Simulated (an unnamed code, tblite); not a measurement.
Forces on Mn tetrapyrazinoporphyrazine (C24H8MnN16) at its PBE-D4/def2-SVP geometry. Charge 0, multiplicity 4.

The xTB rows come from tblite. Single mean-field runs in def2-TZVP are fitted with def2-universal-jkfit. At r2SCAN-D4/def2-TZVP, PBE0-D4/def2-TZVP the charge 0 quartet is spin-contaminated (final ⟨S²⟩ up to 4.24, 3.75 for a pure state).

GFN2-xTB (tblite), largest force 1.36 eV/Å:

```xyz
49
positions Å, forces eV/Å
C     3.409    3.611   -4.105   -0.076    0.017    0.137
C     3.122    4.656   -3.176   -0.032   -0.156   -0.017
N     2.405    4.474   -2.064    0.370   -0.860   -0.988
C     1.981    3.208   -1.908    0.054    0.562    0.157
C     2.266    2.170   -2.831    0.255   -0.172   -0.498
N     2.988    2.353   -3.950   -0.172    1.110    0.765
C     1.643    0.963   -2.316   -0.143   -0.022    0.229
N     1.704   -0.214   -2.922   -0.353    0.332    0.726
C     1.136   -1.296   -2.445   -0.286   -0.267    0.358
N     0.390   -1.424   -1.266    0.112   -0.383   -0.348
C    -0.022   -2.758   -1.157    0.241    0.372   -0.240
N    -0.740   -3.303   -0.203    0.044    0.861    0.299
C    -1.192   -2.620    0.839    0.071    0.228   -0.017
N    -1.006   -1.268    1.116   -0.018   -0.016    0.023
C    -1.648   -0.962    2.314    0.144    0.018   -0.231
N    -1.705    0.214    2.922    0.352   -0.330   -0.729
C    -1.135    1.296    2.446    0.281    0.267   -0.353
N    -0.393    1.425    1.264   -0.106    0.389    0.348
C     0.020    2.759    1.156   -0.243   -0.386    0.238
N     0.736    3.304    0.201   -0.041   -0.850   -0.298
C     1.187    2.622   -0.843   -0.073   -0.237    0.018
N     1.001    1.269   -1.119    0.019    0.019   -0.022
C    -0.478    3.509    2.313    0.341    0.367   -0.408
N    -0.323    4.802    2.617   -0.741   -0.539    1.002
C    -0.922    5.149    3.768    0.075   -0.133   -0.182
C    -1.644    4.234    4.576    0.018   -0.206   -0.123
N    -1.795    2.937    4.263    0.579    1.131   -0.475
C    -1.197    2.599    3.116   -0.313   -0.462    0.323
C    -2.273   -2.169    2.827   -0.253    0.174    0.500
N    -2.993   -2.352    3.946    0.171   -1.111   -0.768
C    -3.415   -3.610    4.101    0.077   -0.014   -0.134
C    -3.128   -4.655    3.172    0.032    0.153    0.014
N    -2.411   -4.472    2.060   -0.372    0.858    0.988
C    -1.988   -3.206    1.904   -0.050   -0.563   -0.154
C     0.481   -3.510   -2.311   -0.343   -0.365    0.410
N     0.329   -4.804   -2.614    0.743    0.540   -0.998
C     0.932   -5.152   -3.762   -0.077    0.137    0.181
C     1.656   -4.237   -4.568   -0.021    0.207    0.127
N     1.805   -2.939   -4.258   -0.580   -1.128    0.479
C     1.202   -2.600   -3.113    0.315    0.461   -0.329
H     4.009    3.834   -5.005   -0.427   -0.246    0.602
H     3.504    5.674   -3.369   -0.307   -0.681    0.215
H    -0.834    6.205    4.081   -0.006   -0.714   -0.302
H    -2.114    4.582    5.512    0.289   -0.335   -0.628
H    -4.014   -3.833    5.002    0.427    0.244   -0.605
H    -3.509   -5.673    3.364    0.306    0.685   -0.213
H     0.846   -6.207   -4.073    0.003    0.708    0.300
H     2.129   -4.586   -5.502   -0.288    0.335    0.619
Mn   -0.002    0.001   -0.001   -0.001   -0.001    0.000
```

r2SCAN-D4/def2-TZVP (unnamed code), largest force 0.60 eV/Å:

```
C -0.013 0.047 0.045
C 0.012 -0.045 -0.045
N 0.129 -0.291 -0.341
C 0.031 -0.221 -0.143
C -0.084 0.153 0.204
N -0.052 0.385 0.254
C 0.007 0.031 0.002
N -0.191 -0.085 0.279
C 0.061 0.118 -0.050
N 0.084 -0.303 -0.267
C -0.081 -0.069 0.102
N 0.133 0.340 -0.073
C -0.018 -0.004 0.030
N -0.206 -0.266 0.227
C -0.007 -0.035 -0.004
N 0.192 0.087 -0.281
C -0.066 -0.119 0.056
N -0.077 0.310 0.266
C 0.079 0.055 -0.106
N -0.130 -0.329 0.074
C 0.014 -0.006 -0.028
N 0.208 0.270 -0.227
C -0.153 -0.160 0.186
N -0.231 -0.291 0.259
C -0.079 -0.055 0.110
C 0.065 0.120 -0.059
N 0.226 0.294 -0.252
C 0.145 0.200 -0.153
C 0.085 -0.152 -0.203
N 0.052 -0.385 -0.254
C 0.013 -0.044 -0.041
C -0.014 0.042 0.041
N -0.131 0.290 0.341
C -0.027 0.221 0.146
C 0.152 0.164 -0.183
N 0.231 0.293 -0.256
C 0.079 0.060 -0.111
C -0.067 -0.119 0.065
N -0.229 -0.292 0.255
C -0.144 -0.201 0.145
H -0.327 -0.152 0.477
H -0.220 -0.539 0.133
H -0.030 -0.568 -0.198
H 0.241 -0.218 -0.496
H 0.327 0.150 -0.479
H 0.220 0.544 -0.130
H 0.028 0.560 0.196
H -0.239 0.217 0.488
Mn -0.001 -0.001 0.000
```

PBE0-D4/def2-TZVP (unnamed code), largest force 0.97 eV/Å:

```
C -0.150 -0.234 0.153
C -0.170 -0.171 0.204
N 0.278 -0.482 -0.671
C 0.076 -0.253 -0.231
C -0.072 0.256 0.229
N -0.060 0.755 0.427
C -0.146 0.105 0.288
N -0.363 -0.220 0.505
C -0.016 0.300 0.155
N 0.172 -0.620 -0.549
C -0.118 0.155 0.260
N 0.272 0.603 -0.190
C 0.024 0.311 0.097
N -0.495 -0.630 0.549
C 0.146 -0.108 -0.289
N 0.363 0.221 -0.507
C 0.010 -0.299 -0.151
N -0.165 0.627 0.549
C 0.115 -0.170 -0.264
N -0.269 -0.592 0.192
C -0.027 -0.322 -0.096
N 0.497 0.633 -0.549
C -0.219 -0.095 0.324
N -0.453 -0.491 0.542
C 0.024 -0.221 -0.133
C 0.081 -0.152 -0.205
N 0.417 0.613 -0.431
C 0.148 0.361 -0.089
C 0.073 -0.255 -0.228
N 0.060 -0.755 -0.428
C 0.151 0.237 -0.149
C 0.169 0.168 -0.208
N -0.279 0.481 0.671
C -0.071 0.253 0.235
C 0.219 0.098 -0.321
N 0.453 0.492 -0.539
C -0.025 0.226 0.132
C -0.084 0.154 0.211
N -0.419 -0.610 0.434
C -0.147 -0.362 0.081
H -0.350 -0.156 0.512
H -0.232 -0.579 0.135
H -0.036 -0.608 -0.205
H 0.260 -0.226 -0.532
H 0.350 0.153 -0.515
H 0.232 0.584 -0.133
H 0.034 0.601 0.203
H -0.259 0.225 0.524
Mn -0.001 -0.001 0.001
```

Wall-clock times with 49 atoms in the input: PBE0-D4/def2-TZVP single point in the unnamed code, 40 s on one NVIDIA H100 GPU, with 4 threads; r2SCAN-D4/def2-TZVP single point in the unnamed code, 76 s on one NVIDIA H100 GPU, with 4 threads. They ran on 4 threads of AMD EPYC 7R13, plus one NVIDIA H100 GPU. The times give a sense of scale, and aren't a controlled comparison. The hosts and some GPUs were shared, and the unnamed code was a development build.
